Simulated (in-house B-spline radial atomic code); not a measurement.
# Ionising Th LXXVII (Th76+) with different functionals

Computed with a radial B-spline atomic code at the basis-set limit: scalar-relativistic (spin-free X2C) Hamiltonian, Fermi nucleus of rms radius 5.7848 fm, spin-polarised at highest spin, spherical fractional occupations for the functionals, the average over the highest-spin determinants for Hartree-Fock. The ionisation energy is the difference of two self-consistent energies, [Ne] 3s2 3p2 → [Ne] 3s2 3p1, without Breit or QED terms; ε is the level of the shell that loses the electron (its least bound occupied spin orbital). There is no spin-orbit coupling in this Hamiltonian.

Hybrids are left out here: with spherical fractional occupations of an open shell their exact exchange keeps a self-interaction that integer-occupation calculations don't have.

```
           method          rung  ΔSCF (eV)  -ε(3p) (eV)
     Hartree-Fock  Hartree-Fock    10157.8      10158.4
LDA exchange-only           LDA    10155.9      10077.0
             BLYP           GGA    10162.2      10083.5
          revTPSS      meta-GGA    10160.4      10082.7
```

**Question.** How do they compare with the NIST value?

**Answer.** NIST lists 10790 eV ± 110 (tabulated theory, ground level to ground level). Errors run from -634.1 to -627.8 eV. The correlated functionals all miss on the same side by more than they spread, so the cause is common to them (spin-orbit coupling, Breit-QED terms, multiplet and fine-structure energies, or a listed next ion that isn't the cheapest removal here) and closeness doesn't rank the functionals. Hartree-Fock also lacks correlation.

Run times: 4 timed runs behind this took 0.08 to 0.16 s of wall time each, on one thread (processor not recorded).
